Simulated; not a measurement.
Total energies of C₂H₉GaN₂, SMILES `C[CH2][Ga]([NH2])[NH2]`.

Z-matrix (Å, degrees):
```
C
C 1 1.525
H 1 1.093 2 111.6
H 1 1.093 2 111.7 3 -119.8
H 1 1.094 2 111.9 3 120.1
Ga 2 1.967 1 114.1 3 59.7
H 2 1.095 1 110.5 3 -178.5
H 2 1.095 1 110.4 3 -62.1
N 6 1.823 2 123.2 1 175.8
N 6 1.824 2 120.8 1 -3.7
H 9 1.006 6 123.6 2 171.7
H 9 1.005 6 122.8 2 10.4
H 10 1.005 6 122.8 2 8.0
H 10 1.005 6 124.3 2 173.5
```

Charge 0, multiplicity 1. Correlated methods include outer-core shells of Ga, which these sets cover unevenly. Scalar relativity is left out up to krypton. Geometry: relaxed with PBE0-D4/def2-TZVP. It is one conformer, not always the lowest. Basis def2-TZVPP.

RPA on PBE orbitals: Hartree–Fock energy of these orbitals -2113.18063 Eh, correlation -1.63930 Eh (frozen core).

| functional | kind | energy without D4 (Eh) | D4 term (kJ/mol) |
| --- | --- | --- | --- |
| revPBE | GGA | -2115.91091 | -78.1 |
| BLYP | GGA | -2116.09352 | -57.5 |
| B97M-V | meta-GGA with VV10 | -2115.72528 | – |
| B3LYP | global hybrid, 20 % | -2116.17514 | -42.7 |
| r2SCANh | meta-GGA hybrid, 10 % | -2115.97312 | -7.3 |
| BHLYP | global hybrid, 50 % | -2115.97035 | -33.4 |
| CAM-B3LYP | range-separated hybrid | -2116.13962 | -23.1 |
| ωB97M-V | range-separated hybrid meta-GGA with VV10 | -2115.91563 | – |
| B2PLYP | double hybrid | -2115.58708 | – |
| PBE-QIDH | double hybrid | -2115.27638 | – |

Problem. Give the same for LDA (SPW92), PBE, r2SCAN, PBE0, r2SCAN0, HSE06 (plane-wave form), LC-ωPBE, ωB97X-V. (Best estimate.)

Solution. The calculation gave: 
| functional | kind | energy without D4 (Eh) | D4 term (kJ/mol) |
| --- | --- | --- | --- |
| LDA (SPW92) | LDA | -2111.41212 | – |
| PBE | GGA | -2115.57023 | -26.7 |
| r2SCAN | meta-GGA | -2115.99240 | -6.8 |
| PBE0 | global hybrid, 25 % exact exchange | -2115.63355 | -22.7 |
| r2SCAN0 | meta-GGA hybrid, 25 % | -2115.94583 | -8.0 |
| HSE06 (plane-wave form) | screened hybrid | -2115.62196 | -21.2 |
| LC-ωPBE | long-range corrected hybrid | -2115.75742 | – |
| ωB97X-V | range-separated hybrid GGA with VV10 | -2115.88203 | – |

B3LYP takes the VWN-RPA correlation (the form of Gaussian; ORCA's B3LYP/G). HSE06 is the plane-wave form, built on full-range PBE exchange. The double hybrids freeze the cores in their second-order part.

LC-ωPBE has ω = 0.4 bohr⁻¹.

Wall times of runs on this molecule (14 atoms): LC-wPBE/def2-TZVPP single point, 3.7 s; PBE0-D4/def2-TZVPP single point, 4.6 s; wB97X-V/def2-TZVPP single point, 11 s; wB97M-V/def2-TZVPP single point, 17 s; PBE0-D4/def2-TZVP relaxation, 64 s; PBE0-D4/def2-TZVP vibrational analysis, 4.9 min. They ran on 4 threads of Arm Neoverse V2. The hosts were shared with other jobs. The program was a development build.
